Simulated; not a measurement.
Start from `[AlH2][O]C[SiH2][SiH3]` and change one atom or group to get `[AlH2][O]CCCl`.

PBE0-D4/def2-TZVP geometries, multiplicity 1. Each molecule was computed in one conformer, which needn't be the lowest.

| property | `[AlH2][O]C[SiH2][SiH3]` |
| --- | --- |
| HOMO energy (ωB97M-V/def2-TZVPP) / eV | -9.72 |
| HOMO–LUMO gap (ωB97M-V/def2-TZVPP) / eV | 10.21 |
| HOMO energy (PBE/def2-TZVPP) / eV | -6.28 |
| LUMO energy (ωB97M-V/def2-TZVPP) / eV | 0.49 |
| size of the dipole moment (PBE/def2-TZVPP) / D | 0.79 |
| LUMO energy (PBE/def2-TZVPP) / eV | -1.87 |

Question: What does the change do to each property? (An estimate is asked.)

Answer: Computed: 
```
                                      property  `[AlH2][O]CCCl`  shift
         HOMO energy (ωB97M-V/def2-TZVPP) / eV           -10.63  -0.91
       HOMO–LUMO gap (ωB97M-V/def2-TZVPP) / eV            10.99   0.78
             HOMO energy (PBE/def2-TZVPP) / eV            -6.89  -0.61
         LUMO energy (ωB97M-V/def2-TZVPP) / eV             0.36  -0.13
size of the dipole moment (PBE/def2-TZVPP) / D             1.37   0.58
             LUMO energy (PBE/def2-TZVPP) / eV            -1.98  -0.11
```

With PBE0 the HOMO falls by 0.77 eV and the LUMO falls by 0.12 eV, so the gap widens by about 0.65 eV. PBE moves the HOMO by -0.61 eV and ωB97M-V by -0.91 eV. Dipoles are sizes alone; their direction can turn.

Positive LUMOs are unbound, so they and the gaps depend on the basis.

Wall-clock times of runs on species here (11 to 14 atoms): PBE0-D4/def2-TZVPP single point (2 runs), 4.4 to 4.9 s each; B97M-V/def2-TZVPP single point, 12 s; wB97M-V/def2-TZVPP single point (2 runs), 14 to 18 s each; PBE0-D4/def2-TZVP relaxation (2 runs), 54 to 77 s each; PBE0-D4/def2-TZVP vibrational analysis, 3.1 min. They ran on 4 threads of Arm Neoverse V1 or Arm Neoverse V2. The hosts were shared with other jobs. The program was a development build.
